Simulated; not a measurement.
Results of a calculation; reference values are marked as such.
Species: Fm+. Configuration: [Rn] 5f12 7s1 (the NIST ground configuration). Code: a radial shooting solver on a logarithmic mesh with Libxc functionals. Model: scalar-relativistic Kohn-Sham, PBE, spin-polarised, spherical densities, finite nucleus; open shells are filled with parallel spins first (spin-orbit coupling, left out, can overturn this in heavy ions); Fermi nuclear charge, rms radius 5.89 fm (estimated from 0.836 A^(1/3) + 0.57 fm).

X-ray form factor f0, the Fourier transform of the density (f0(0) = 99):

sin(theta)/lambda (1/angstrom),f0 (electrons)
0.05,97.811
0.1,94.667
0.15,90.382
0.2,85.594
0.25,80.697
0.3,75.945
0.4,67.418
0.5,60.392
0.6,54.632
0.8,45.733
1,39.157
1.25,32.911
1.5,27.889
2,20.251

Time and hardware: the run behind this took 0.39 s (wall time) on one thread (processor not recorded).
